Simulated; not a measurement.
# Molecular dynamics of F₄GeH₃P

Input:

```yaml
crystal:
  periodic: [false, false, false]
  atoms:
    - { symbol: Ge, position_ang: [-0.287656, -0.106951, 0.070527] }
    - { symbol: F, position_ang: [-0.002342, 0.982435, 1.681651] }
    - { symbol: F, position_ang: [1.397356, -0.548576, 0.110595] }
    - { symbol: F, position_ang: [-0.555252, 1.223788, -1.020221] }
    - { symbol: F, position_ang: [-0.880837, -1.528748, -0.79327] }
    - { symbol: P, position_ang: [-2.545463, -0.286266, 1.61235] }
    - { symbol: H, position_ang: [-3.02837, 0.070477, 0.315514] }
    - { symbol: H, position_ang: [-2.257901, -1.663833, 1.374173] }
    - { symbol: H, position_ang: [-1.166433, 0.545573, 1.91498] }
basis:
  gaussian: { orbitals: def2-SVP }
hamiltonian:
  xc: blyp
  dispersion: d4
md:
  timestep: 0.5
  n_steps: 200
  ensemble: nve
  temperature: 300.0
  initial_velocities: maxwell_boltzmann
  seed: 2448
```

Run as:

```bash
$ dft run input.yaml --threads 4 --pin off --max-ram 5120MiB --backend cpu --events-out ev --progress --plain --runs-dir out
```

It starts at the highest image of a converged band. Of that band: The profile has 2 maxima (images 3, 5) with wells between them (image 4): this band takes more than one step, which may be the mechanism or a detour left from its start path. A structure lower than the first end lies on the path between it and the top, so the climb from that side starts below the end, which may itself be a saddle point or a shallow side well. Neighbouring images differ by up to 1.6 eV, so the band resolves the path poorly. A vibrational analysis at the climbing image gives one clearly imaginary mode, 875i cm⁻¹: a first-order saddle point.

Output, in part (step lines, the closing report, with atoms numbered from 0):

```
md step     0: t =     0.00 fs  T =   300.0 K  F+E_penalty+E_count = -76707.32707712 eV  E_kin = 0.271446 eV  conserved = -76707.05563112 eV  (30 SCF iters)
[... lines left out ...]
Total energy: -76708.16942235 eV, -2818.9732316065 hartree
Atom 0 at    -0.572253    -0.344812    -0.168701 Å, force    -0.031179    -0.237811    -0.217080 eV/Å
Atom 1 at     0.597617     1.861744     2.724448 Å, force     0.669230     1.072339    -1.388466 eV/Å
Atom 2 at     0.970284    -0.459098     0.617764 Å, force     0.263180    -0.041925     0.019347 eV/Å
Atom 3 at    -0.640544     1.173133    -0.996728 Å, force     0.173497     0.304030    -0.450433 eV/Å
Atom 4 at    -0.582221    -1.680493    -1.291451 Å, force     0.031215     0.027610    -0.203316 eV/Å
Atom 5 at    -2.137101    -0.235005     1.447492 Å, force    -0.880395     0.087856     1.691764 eV/Å
Atom 6 at    -3.316733     0.304991     0.840016 Å, force     0.261780     0.136946    -0.499294 eV/Å
Atom 7 at    -2.689091    -1.557426     1.446787 Å, force     0.279120    -0.189669    -0.189138 eV/Å
Atom 8 at     0.232064     1.323655     3.354416 Å, force    -0.766448    -1.159376     1.236616 eV/Å
Dipole moment:    -0.658974    -0.264911     0.474999 e Å
```

The steps, from the saved trajectory:

| time (fs) | T (K) | potential energy less start (eV) | conserved less start (meV/atom) |
| --- | --- | --- | --- |
| 0 | 300 | 0.000 | 0.00 |
| 3 | 263 | 0.034 | 0.01 |
| 6 | 192 | 0.098 | 0.02 |
| 9 | 153 | 0.133 | 0.03 |
| 12 | 178 | 0.110 | 0.02 |
| 15 | 230 | 0.064 | 0.01 |
| 18 | 285 | 0.014 | 0.02 |
| 21 | 380 | -0.073 | 0.00 |
| 24 | 453 | -0.138 | 0.03 |
| 27 | 584 | -0.257 | -0.03 |
| 30 | 654 | -0.320 | 0.03 |
| 33 | 742 | -0.400 | -0.01 |
| 36 | 782 | -0.436 | -0.01 |
| 39 | 796 | -0.448 | 0.04 |
| 42 | 864 | -0.511 | -0.03 |
| 45 | 915 | -0.556 | 0.02 |
| 48 | 1010 | -0.642 | 0.03 |
| 51 | 1153 | -0.772 | -0.05 |
| 54 | 1252 | -0.861 | 0.01 |
| 57 | 1356 | -0.955 | 0.02 |
| 60 | 1435 | -1.027 | -0.07 |
| 63 | 1386 | -0.983 | -0.01 |
| 66 | 1274 | -0.881 | 0.05 |
| 69 | 1197 | -0.812 | -0.02 |
| 72 | 1160 | -0.778 | -0.02 |
| 75 | 1164 | -0.781 | 0.05 |
| 78 | 1207 | -0.821 | -0.01 |
| 81 | 1216 | -0.829 | -0.06 |
| 84 | 1165 | -0.782 | 0.02 |
| 87 | 1128 | -0.749 | 0.02 |
| 90 | 1119 | -0.742 | -0.07 |
| 93 | 1087 | -0.712 | -0.01 |
| 96 | 1103 | -0.726 | 0.05 |
| 99 | 1223 | -0.836 | -0.06 |

All steps were run. The conserved energy stayed within 0.083 meV per atom of its start (net change 0.032 meV per atom), so the integration is sound. The kinetic energy rose, since the run started high on the potential surface and went downhill. It ends in pieces (F3GeH2P + FH), so much of that is their flight and rotation, not heat. A run of 0.1 ps of so small a system gives no equilibrium averages. The orbitals stay closed-shell, which can raise the energy where a bond breaks towards radicals; this wasn't checked here.

Between its relaxed ends the band would form Ge1–P6, F2–H9 and break Ge1–F2, P6–H9. These pairs go: Ge1–P6 2.74 → 2.25 Å, F2–H9 1.27 → 0.91 Å, Ge1–F2 1.97 → 3.82 Å, P6–H9 1.64 → 3.42 Å. In the last frame they stand as after the step (other bonds may differ from the relaxed reactants and products). It ends as F3GeH2P + FH. Pairs count as bonded within 1.25 times the sum of covalent radii (0.12 Å more for H–H).

Last frame:

```xyz
9
Properties=species:S:1:pos:R:3
Ge -0.572 -0.345 -0.169
F 0.598 1.862 2.724
F 0.970 -0.459 0.618
F -0.640 1.173 -0.997
F -0.582 -1.681 -1.292
P -2.137 -0.235 1.448
H -3.317 0.305 0.840
H -2.689 -1.557 1.447
H 0.232 1.324 3.354
```

Time of the run: 4.3 min on 4 threads of Arm Neoverse V2 (shared host), peak memory 0.18 GiB.
